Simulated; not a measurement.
Series W(N)X3: gap (eV) at several levels, gas phase, relaxed structures. Core potentials for W in the def2 sets, no spin–orbit coupling. Names give formal oxidation states. A dash marks a value that wasn't run or was left out as unsound. The structures are stationary points that may keep the symmetry of their start. Remarks come from the PBE and PBE0 runs and from stability tests at other levels; not every state was tested.

```
             species    state            geometry  LDA (SPW92)/def2-TZVP  PBE-D4/def2-SVP  PBE-D4/def2-TZVP  r2SCAN-D4/def2-TZVP  PBE0-D4/def2-SVP  PBE0-D4/def2-TZVP                        remarks
               WNCl3  singlet    PBE0-D4/def2-SVP                      –             3.50              3.44                 3.79              5.60               5.53  restricted SCF unstable in HF
    WN(OH)3 (WNO3H3)  singlet  r2SCAN-D4/def2-SVP                   4.89             5.05              4.99                 5.45              7.45               7.38  restricted SCF unstable in HF
    WN(NH2)3 (WN4H6)  singlet    PBE0-D4/def2-SVP                   4.69             4.73              4.70                 5.13              6.94               6.89                              –
WN(NMe2)3 (C6H18N4W)  singlet     PBE-D4/def2-SVP                   3.69             3.79              3.76                 4.10              5.76               5.73  restricted SCF unstable in HF
```

Question: Estimate the rows for WNF3 (singlet, PBE0-D4/def2-SVP geometry).

Answer: 
```
species    state          geometry  LDA (SPW92)/def2-TZVP  PBE-D4/def2-SVP  PBE-D4/def2-TZVP  r2SCAN-D4/def2-TZVP  PBE0-D4/def2-SVP  PBE0-D4/def2-TZVP                        remarks
   WNF3  singlet  PBE0-D4/def2-SVP                   4.31             4.51              4.45                 4.93              7.01               6.95  restricted SCF unstable in HF
```

Over the 4 species that have every level, the mean is 4.40 at LDA (SPW92)/def2-TZVP, 4.52 at PBE-D4/def2-SVP, 4.47 at PBE-D4/def2-TZVP, 4.90 at r2SCAN-D4/def2-TZVP, 6.79 at PBE0-D4/def2-SVP, 6.74 at PBE0-D4/def2-TZVP. Orbital gaps grow with the share of exact exchange and aren't one observable across functionals.

Cost: 64 timed runs behind this (inputs of 5 to 29 atoms) needed 0.55 to 52 s of wall time each (median 4.4 s), on 2 to 4 threads of AMD EPYC 7R13 or Arm Neoverse V2, plus one NVIDIA H100 GPU for 13 of the runs. For example: PBE-D4/def2-SVP single point (5 runs, 5 to 29 atoms), 0.6 to 1.9 s each on 2 to 4 threads, plus one NVIDIA H100 GPU for one of the runs; PBE-D4/def2-SVP relaxation (29 atoms), 52 s on one NVIDIA H100 GPU, with 2 threads. Each time covers all that its run computed. The hosts and some GPUs were shared, and the program was a development build.
